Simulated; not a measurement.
Reactions of BFH7NSi2, SMILES `B[SiH](F)[SiH2]N`.

Program: an electronic-structure code. Geometries: PBE0-D4/def2-TZVP. ΔE: electronic, gas phase. CBS: MP2 limit from def2 TZ/QZ plus the TZ coupled-cluster correction, frozen cores. This one scheme is used for every species. Double bonds are as drawn, so ΔE can hold a change between cis and trans. Functionals use def2-TZVPP. Elements past krypton have def2 core potentials. For Ge, I outer-core shells are correlated without core-valence functions, which leaves a few kJ/mol of doubt a bond. Scalar relativity is left out up to krypton. One conformer a species, not always the lowest. Close contacts that the SMILES don't draw, and that count in the energies: I···B 2.62 Å in `B[SiH](F)I`.

| reaction | ωB97M-V (eV) | r2SCAN-D4 (eV) | CCSD/CBS(def2) (eV) |
| --- | --- | --- | --- |
| `B[SiH](F)[SiH2]N` + CH₃NH₂ → `CN[SiH2]N` + `B[SiH2]F` | -0.78 | -0.65 | -0.78 |
| `B[SiH](F)[SiH2]N` + `CS[SiH2]O` → `BO[SiH2]SC` + `N[SiH2][SiH2]F` | -1.63 | -1.53 | -1.60 |
| `B[SiH](F)[SiH2]N` + `N[SiH](O)O` → `N[SiH2]O[SiH](N)O` + `B[SiH2]F` | -1.48 | -1.36 | -1.47 |
| `B[SiH](F)[SiH2]N` + `[OH][GeH3]` → `N[SiH2][O][GeH3]` + `B[SiH2]F` | -1.39 | -1.27 | -1.42 |
| `B[SiH](F)[SiH2]N` + `[SiH3]BCl` → `N[SiH2][SiH3]` + `B[SiH](F)BCl` | -0.06 | -0.05 | -0.07 |
| `B[SiH](F)[SiH2]N` + `C/N=C/S` → `N[SiH2][SiH](F)S` + `B/C=N/C` | -1.33 | -1.21 | -1.31 |
| `B[SiH](F)[SiH2]N` + `CC(F)I` → `B[SiH](F)I` + `CC(F)[SiH2]N` | -1.45 | -1.38 | -1.34 |
| `B[SiH](F)[SiH2]N` + `CC(C)N` → `BNC(C)C` + `N[SiH2][SiH2]F` | -1.86 | -1.78 | -1.81 |

(1) Give the CCSD(T)/CBS values in the same order. (Best estimate.)

Largest T1 diagnostic: 0.014, for `B[SiH](F)BCl`.

Results:

(1) The calculation gave: -0.75, -1.60, -1.45, -1.38, -0.06, -1.31, -1.37, -1.82 eV.

Wall times of runs on species here (6 to 15 atoms): PBE0-D4/def2-TZVPP single point (22 runs), 0.4 to 7.5 s each on 2 to 4 threads, plus one NVIDIA H100 GPU for one of the runs; PBE0-D4/def2-TZVP vibrational analysis (15 runs), 11 s to 3 min each on 2 to 4 threads. They ran on various AMD EPYC, Arm Neoverse and Intel Xeon processors (where recorded). Some hosts and some GPUs were shared, and the program was a development build.
